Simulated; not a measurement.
Dispersion coefficients C6 (hartree bohr^6) between ground-configuration atoms and ions, from the Casimir-Polder integral (3/pi) of alpha_A(iw) alpha_B(iw). Method: scalar-relativistic Kohn-Sham, LDA (Slater exchange, Perdew-Wang correlation), spin-unpolarised, spherical densities, finite nucleus; Fermi nuclear charge, rms radius of each element as measured or else 0.836 A^(1/3) + 0.57 fm; computed with a radial shooting solver on a logarithmic mesh with Libxc functionals. Response by self-consistent Sternheimer equations with the Hartree and adiabatic LDA kernel, the relativistic mass of each level held fixed and spin-orbit coupling left out. For heavy and open-shell atoms this level of theory can miss by tens of per cent.

\begin{tabular}{lrrr}
C6 & Ru & As & Cl \\ \hline
Ru & 560.3 &  &  \\
As & 413.5 & 312.3 &  \\
Cl & 224.2 & 173.4 & 101.1 \\
\end{tabular}

Static polarisabilities (bohr^3): Ru ([Kr] 4d7 5s1) 59.43, As ([Ar] 3d10 4s2 4p3) 36.24, Cl ([Ne] 3s2 3p5) 15.87. The combination rule 2 Ca Cb / ((alpha_b/alpha_a) Ca + (alpha_a/alpha_b) Cb) gives 171.8 for Cl-As, against 173.4 from the integral.

Time and hardware: 3 timed runs behind this took 0.34 to 0.76 s of wall time each, on one thread (processor not recorded).
